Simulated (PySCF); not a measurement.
Isomers of C7H8. Computed with PySCF 2.14.0, density-fitted response routines, TDDFT PBE0/def2-SVPD, vertical, gas phase, core orbitals frozen in the response. Geometries: GFN2-xTB; one conformer of each isolated species. Triplets are in the Tamm–Dancoff approximation. 'Strongest' means the level of largest summed f among the lowest 6 singlets; it needn't be the same kind of state in each.

**Question.** Rank by computed HOMO–LUMO gap, highest first.
A. `C#CC1=C[C@H]1CC`
B. `C#CC=C1CCC1`
C. `C=CCC=C1C=C1`
D. `C#C/C=C(/C)C=C`
E. `C#CC#CCCC`
F. `CC1=C[C@@H]2C=C[C@H]12`
G. `C1[C@H]2[C@@H]1[C@@H]2C#CC`
H. `C=C(C)C1=CC1=C`

**Answer.** G (7.79 eV), E (6.66 eV), F (6.51 eV), B (5.89 eV), A (5.68 eV), C (5.27 eV), D (5.02 eV), H (4.41 eV).

```csv
SMILES,gap (eV),α (au),S1 (eV),strongest (eV),LUMO (eV),S1 mainly
CC#C[C@@H]1[C@H]2C[C@@H]12,7.79,79.2,6.44,6.65,0.83,H→L+3 (33%)
C#CC#CCCC,6.66,88.5,4.77,6.83,-0.47,H→L (61%)
CC1=C[C@@H]2C=C[C@H]12,6.51,73.9,5.32,6.83,-0.17,H→L (97%)
C#CC=C1CCC1,5.89,83.1,5.42,5.42,-0.70,H→L (91%)
C#CC1=C[C@H]1CC,5.68,83.0,4.64,5.01,-1.20,H-1→L (98%)
C=CCC=C1C=C1,5.27,84.5,4.12,5.49,-0.66,H→L (99%)
C#C/C=C(/C)C=C,5.02,92.0,4.73,4.73,-1.47,H→L (95%)
C=C(C)C1=CC1=C,4.41,87.9,3.61,6.07,-1.46,H→L (96%)
```

H and L stand for HOMO and LUMO.

Timing: 8 timed runs behind this (TDDFT PBE0/def2-SVPD; inputs of 15 atoms) needed 21 to 69 s of wall time each (median 28 s), on one thread of various Arm Neoverse processors (where recorded). Some hosts were shared with other jobs, which can slow a run.
